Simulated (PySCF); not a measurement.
An unknown gives this computed stick spectrum. Computed with PySCF 2.14.0, density-fitted response routines, TDDFT PBE0/def2-SVPD, vertical, gas phase, core orbitals frozen in the response. Geometries: GFN2-xTB, one conformer each.

```json
{"state": "S1", "E (eV)": "6.72", "f": "0.0090", "main configurations (H = HOMO, L = LUMO)": "H→L (80%), H→L+1 (15%)"}
{"state": "S2", "E (eV)": "6.92", "f": "0.011", "main configurations (H = HOMO, L = LUMO)": "H→L+1 (76%), H→L (14%)"}
{"state": "S3", "E (eV)": "7.25", "f": "0.062", "main configurations (H = HOMO, L = LUMO)": "H-1→L (83%), H-2→L+1 (8%)"}
{"state": "S4", "E (eV)": "7.30", "f": "0.038", "main configurations (H = HOMO, L = LUMO)": "H-2→L (63%), H→L+2 (10%), H-2→L+1 (9%)"}
{"state": "S5", "E (eV)": "7.37", "f": "0.024", "main configurations (H = HOMO, L = LUMO)": "H→L+2 (72%), H-1→L+1 (14%)"}
{"state": "S6", "E (eV)": "7.43", "f": "0.027", "main configurations (H = HOMO, L = LUMO)": "H-1→L+1 (57%), H-1→L+2 (12%), H→L+2 (10%)"}
{"state": "S7", "E (eV)": "7.56", "f": "0.083", "main configurations (H = HOMO, L = LUMO)": "H-2→L+1 (51%), H-2→L (18%), H-1→L+1 (9%)"}
{"state": "S8", "E (eV)": "7.66", "f": "0.0071", "main configurations (H = HOMO, L = LUMO)": "H-1→L+2 (61%), H-2→L+1 (14%)"}
```

Triplets computed (Tamm–Dancoff): 6.33, 6.47, 6.64 eV.

Orbital energies (eV): HOMO-3 -9.03, HOMO-2 -8.34, HOMO-1 -8.13, HOMO -7.79, LUMO 0.17, LUMO+1 0.35, LUMO+2 0.66.

Problem. Which candidate is it?
A. `C#C[Si@](C)(O)NC`
B. `C=C=CCOC`
C. `C=CC(=O)C(F)F`
D. `[SiH3]OC1C[SiH2]C1`
E. `CCC1CCCC1`

Solution. D. Its S1 lies at 6.72 eV; the nearest of the others has S1 at 5.92 eV. S1 is HOMO→LUMO (80%), HOMO→LUMO+1 (15%). Löwdin shares by element: HOMO oxygen 35%, carbon 28% or more, silicon 7% or more (atoms not listed hold the other 30%); LUMO silicon 38%, carbon 10% or more, hydrogen 8% or more (atoms not listed hold the other 44%). At the same level the other candidates give, for their lowest levels:
- `C=CC(=O)C(F)F`: 3.59 eV (f 0.000); 5.75 eV (f 0.252); 6.74 eV (f 0.000); 6.99 eV (f 0.000); 7.24 eV (f 0.000); T1 3.05 eV; HOMO -8.14, LUMO -2.55 eV
- `CCC1CCCC1`: 8.27 eV (f 0.004); 8.38 eV (f 0.006); 8.41 eV (f 0.012); 8.66 eV (f 0.004); 8.76 eV (f 0.005); T1 8.03 eV; HOMO -8.62, LUMO 0.79 eV
- `C=C=CCOC`: 5.92 eV (f 0.000); 6.12 eV (f 0.001); 6.63 eV (f 0.016); 6.74 eV (f 0.022); 7.09 eV (f 0.037); T1 4.62 eV; HOMO -7.41, LUMO 0.17 eV
- `C#C[Si@](C)(O)NC`: 5.58 eV (f 0.016); 5.94 eV (f 0.022); 6.16 eV (f 0.002); 6.21 eV (f 0.008); 6.52 eV (f 0.001); T1 4.96 eV; HOMO -6.75, LUMO -0.02 eV

The values belong to the conformer `[SiH3:1][O:2][CH:3]1[CH2:4][SiH2:5][CH2:6]1`: Si1–O2–C3–C4 71°.

Cost: 5 timed runs behind this (TDDFT PBE0/def2-SVPD; inputs of 11 to 21 atoms) took 20 to 62 s of wall time each (median 31 s), on one thread of Arm Neoverse N1 or Arm Neoverse V1 (where recorded). Some hosts were shared, so the times are rough.
